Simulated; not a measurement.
The numbers below are computed, except where a source is named.
Neutral vanadium, 23 electrons, occupied as [Ar] 3d3.5 4s1.5 (fractional occupations, a model configuration). Code: a radial shooting solver on a logarithmic mesh with Libxc functionals. Model: scalar-relativistic Kohn-Sham, SCAN, spin-unpolarised, spherical densities, finite nucleus; meta-GGA in the generalised Kohn-Sham scheme; Fermi nuclear charge, rms radius 3.6002 fm.

X-ray form factor f0, the Fourier transform of the density (f0(0) = 23):

sin(theta)/lambda (1/angstrom),f0 (electrons)
0.05,22.264
0.1,20.589
0.15,18.755
0.2,17.051
0.25,15.480
0.3,14.027
0.4,11.529
0.5,9.662
0.6,8.376
0.8,6.891
1,5.967
1.25,4.929
1.5,3.952
2,2.505

Timing: the run behind this took 0.13 s of wall time on one thread (processor not recorded).
